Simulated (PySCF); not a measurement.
Isomers of C4H8O2S.

All values: PBE0/pcSseg-1 (PySCF) at GFN2-xTB geometries, gas phase, one conformer each.

(1) Rank by LUMO energy, lowest first.
A. `[CH2:1]=[CH:2][CH2:3][S:4]([CH3:5])(=[O:6])=[O:7]` with C1–C2–C3–S4 -114°, C2–C3–S4–C5 65° (allyl methyl sulfone)
B. `[CH3:1][O:2]/[CH:3]=[CH:4]/[S@:5]([CH3:6])=[O:7]` with C1–O2–C3–C4 -1°, C3–C4–S5–C6 108°
C. `[CH3:1][C@@H:2]1[CH2:3][CH2:4][S:5]1(=[O:6])=[O:7]` with C1–C2–C3–C4 -135°, C2–C3–C4–S5 17°, C3–C4–S5–O6 95°, C1–C2–S5–C4 134°

(2) Rank by HOMO energy, highest first.
A. `[O:1]=[S:2]1(=[O:3])[CH2:4][CH2:5][CH2:6][CH2:7]1` with O1–S2–C4–C5 100°, S2–C4–C5–C6 39°, C4–C5–C6–C7 -54°, C5–C6–C7–S2 39°
B. `[CH2:1]=[CH:2][CH2:3][S:4]([CH3:5])(=[O:6])=[O:7]` with C1–C2–C3–S4 -114°, C2–C3–S4–C5 65° (allyl methyl sulfone)
C. `[CH3:1][O:2]/[CH:3]=[CH:4]/[S@:5]([CH3:6])=[O:7]` with C1–O2–C3–C4 -1°, C3–C4–S5–C6 108°
D. `[CH3:1][C@@H:2]1[CH2:3][CH2:4][S:5]1(=[O:6])=[O:7]` with C1–C2–C3–C4 -135°, C2–C3–C4–S5 17°, C3–C4–S5–O6 95°, C1–C2–S5–C4 134°

## Answers

(1) A (-0.60 eV), B (0.14 eV), C (0.84 eV).

(2) C (-6.50 eV), B (-7.84 eV), A (-8.03 eV), D (-8.17 eV).

All values together:

```tsv
SMILES	μ (D)	HOMO (eV)	LUMO (eV)	lowest IAO charge (e)	highest IAO charge (e)	lowest Hirshfeld charge (e)	highest Hirshfeld charge (e)
O=S1(=O)CCCC1	5.27	-8.03	0.81	-0.896 (O)	+1.966 (S)	-0.333 (O)	+0.520 (S)
C=CCS(C)(=O)=O	4.65	-7.84	-0.60	-0.898 (O)	+1.991 (S)	-0.331 (O)	+0.522 (S)
CO/C=C/[S@](C)=O	4.63	-6.50	0.14	-0.909 (O)	+1.130 (S)	-0.357 (O)	+0.337 (S)
C[C@@H]1CCS1(=O)=O	4.91	-8.17	0.84	-0.877 (O)	+1.955 (S)	-0.324 (O)	+0.513 (S)
```

Conformers: `[O:1]=[S:2]1(=[O:3])[CH2:4][CH2:5][CH2:6][CH2:7]1` with O1–S2–C4–C5 100°, S2–C4–C5–C6 39°, C4–C5–C6–C7 -54°, C5–C6–C7–S2 39°; `[CH2:1]=[CH:2][CH2:3][S:4]([CH3:5])(=[O:6])=[O:7]` with C1–C2–C3–S4 -114°, C2–C3–S4–C5 65°; `[CH3:1][O:2]/[CH:3]=[CH:4]/[S@:5]([CH3:6])=[O:7]` with C1–O2–C3–C4 -1°, C3–C4–S5–C6 108°; `[CH3:1][C@@H:2]1[CH2:3][CH2:4][S:5]1(=[O:6])=[O:7]` with C1–C2–C3–C4 -135°, C2–C3–C4–S5 17°, C3–C4–S5–O6 95°, C1–C2–S5–C4 134°.

Timing: 4 timed runs behind this (PBE0/pcSseg-1 NMR shielding; inputs of 15 atoms) took 14 to 74 s of wall time each, on one thread of AMD EPYC 9R14 or Intel Xeon at 2.7 GHz (where recorded). Some hosts were shared with other jobs.
